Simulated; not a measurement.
Ag(CNMe)Cl (C2H3AgClN). Total charge 0; singlet. Geometry r2SCAN-D4/def2-SVP.

```xyz
8

Ag    0.500   -2.337   -1.421
C     0.144   -0.668   -0.406
C    -0.320    1.500    0.912
Cl    0.905   -4.252   -2.585
N    -0.070    0.315    0.191
H    -0.372    1.278    1.988
H    -1.275    1.940    0.588
H     0.489    2.224    0.733
```

In the def2 sets Ag takes a core potential, while STO-3G treats all electrons; there is no spin–orbit coupling. Another isomer (singlet) lies 0.52 eV lower at PBE0-D4/def2-TZVP; other spin states weren't run for this one.

Question: Estimate the orbital energies around the gap (eV) with HF/STO-3G, PBE-D4/def2-TZVP, r2SCAN-D4/def2-TZVP, B97M-V/def2-TZVP, PBE0-D4/def2-SVP.

Answer: 
```
orbital  HF/STO-3G  PBE-D4/def2-TZVP  r2SCAN-D4/def2-TZVP  B97M-V/def2-TZVP  PBE0-D4/def2-SVP
 HOMO−5      -8.48             -7.89                -8.21             -8.21             -9.63
 HOMO−4      -7.17             -7.89                -8.21             -8.21             -9.63
 HOMO−3      -7.17             -7.86                -8.16             -8.16             -9.13
 HOMO−2      -6.97             -6.29                -6.49             -6.45             -7.29
 HOMO−1      -6.97             -5.71                -5.97             -6.00             -6.66
   HOMO      -5.55             -5.71                -5.97             -6.00             -6.66
   LUMO       5.35             -2.21                -2.03             -2.00             -1.22
 LUMO+1       5.35             -2.21                -2.03             -2.00             -1.22
 LUMO+2       9.32             -0.66                -0.05             -0.55              0.46
 LUMO+3       9.32             -0.17                 0.40             -0.02              1.00
 LUMO+4       9.69              0.59                 1.05              0.68              1.42
 LUMO+5      13.97              0.59                 1.05              0.68              1.42
```

Cost: 5 timed runs behind this (inputs of 8 atoms) took 0.35 to 6 s of wall time each (median 2 s), on 2 threads of Intel Xeon 6975P-C. Among them: PBE0-D4/def2-SVP single point, 1.4 s; PBE-D4/def2-TZVP single point, 2 s; r2SCAN-D4/def2-TZVP single point, 3 s; B97M-V/def2-TZVP single point, 6 s. Launch command: `dft run in.yaml --threads 2 --pin off --events-out ev --progress --plain --max-ram 4352MiB`. This isn't a like-for-like benchmark. The hosts were shared, so the times are rough. The program was a development build.
